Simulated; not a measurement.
Born–Oppenheimer molecular dynamics of CH11NSi2 (15 atoms, charge 0, multiplicity 1). It starts at the highest image of a converged band. Of that band: Neighbouring images differ by up to 1.4 eV, so the band resolves the path poorly. A vibrational analysis at the climbing image gives one clearly imaginary mode, 1228i cm⁻¹: a first-order saddle point.

Level of theory: UKS B3LYP-D4/def2-SVP.

| Quantity | Value |
| --- | --- |
| ensemble | NVE (velocity Verlet) |
| time step | 0.5 fs |
| steps asked | 200 |
| starting velocities drawn for | 300 K |
| seed | 6068 |

First frame:

```xyz
15
Properties=species:S:1:pos:R:3
Si -0.425 0.059 -1.085
H 1.105 -1.258 -0.779
H -0.131 -0.090 -2.535
H -1.334 1.277 -1.022
Si -1.461 -1.714 0.019
H 1.468 -0.198 -0.347
N 1.033 0.890 -0.188
C 0.853 1.361 1.193
H -2.945 -1.549 0.171
H -1.190 -2.983 -0.711
H -0.886 -1.800 1.397
H 1.492 1.589 -0.780
H 1.795 1.768 1.590
H 0.072 2.135 1.257
H 0.554 0.509 1.821
```

(1) How far do the bonds stretch over the last three quarters of this one trajectory? (Pairs bonded in most of those frames.)

Results:

(1) 
```
   bond  mean (Å)  spread (Å)  shortest  longest
 Si1–H3     1.499       0.007      1.49     1.52
 Si1–H4     1.509       0.038      1.45     1.57
Si1–Si5     2.371       0.039      2.32     2.44
 Si1–N7     1.741       0.037      1.67     1.79
  H2–H6     0.770       0.053      0.69     0.84
 Si5–H9     1.501       0.033      1.45     1.55
Si5–H10     1.501       0.036      1.45     1.56
Si5–H11     1.498       0.009      1.48     1.52
  N7–C8     1.451       0.021      1.42     1.49
 N7–H12     1.016       0.004      1.01     1.02
 C8–H13     1.105       0.007      1.09     1.12
 C8–H14     1.109       0.017      1.08     1.14
 C8–H15     1.106       0.019      1.07     1.14
```

Mean temperature of the second half: 999 K. The conserved energy stayed within 0.2 meV per atom of its start (net change -0.06 meV per atom), so the integration is sound. The kinetic energy rose, since the run started high on the potential surface and went downhill. It ends in pieces (CH9NSi2 + H2), so much of that is their flight and rotation, not heat. A run of 0.1 ps of so small a system gives no equilibrium averages. The orbitals were unrestricted but ended closed-shell.

The run took 13 min on 4 threads of Arm Neoverse N1 (shared host), peak memory 0.39 GiB.
